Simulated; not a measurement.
Born–Oppenheimer molecular dynamics of C$_{2}$H$_{6}$STe (10 atoms, charge 0, multiplicity 1). It goes on from the last frame of an earlier run, with new velocities.

All numbers below come from an electronic-structure code, RHF/def2-SVP.

```yaml
ensemble: NVT, Langevin thermostat
time_step: 0.5 fs
steps_asked: 266
set_temperature: 700 K
friction: 0.05 /fs
seed: 788647
```

First frame:

```xyz
10
Properties=species:S:1:pos:R:3
C -0.402 1.129 0.015
C -0.077 -0.320 -0.045
S 1.539 -0.554 -0.862
Te 0.050 -1.132 1.981
H 0.353 1.770 0.538
H -0.505 1.507 -1.000
H -1.371 1.274 0.533
H -0.843 -0.829 -0.600
H 1.117 -0.248 -2.097
H 0.823 -2.567 1.649
```

(1) What does the run give?

(2) What happens to the structure?

(3) How do temperature and energy run in time?

Answers

(1) The run went to its last step.

```
steps done                                               : 266
time covered                                             : 133 fs
mean temperature over the second half                    : 685 K
spread of the potential energy over the second half      : 18.3 meV per atom
mean potential energy of the second half above the start : 60.7 meV per atom
```

A run of 0.13 ps of so small a system gives no equilibrium averages.

(2) The same pairs are bonded in the first frame and the last. Pairs count as bonded within 1.25 times the sum of covalent radii (0.12 Å more for H–H). This is one draw of velocities; another would differ in detail.

(3) 
```csv
time (fs),T (K),potential energy less start (eV)
0,630,0.000
6.5,303,0.235
13,532,0.255
19.5,299,0.371
26,363,0.570
32.5,813,0.303
39,901,0.191
45.5,588,0.483
52,687,0.519
58.5,554,0.939
65,679,0.661
71.5,594,0.511
78,575,0.670
84.5,649,0.397
91,761,0.446
97.5,948,0.378
104,530,0.816
110.5,588,0.832
117,620,0.786
123.5,1195,0.528
130,650,0.619
```

Run time: 12 min on 2 threads of Arm Neoverse N1, with other jobs on the host, peak memory 0.23 GiB.
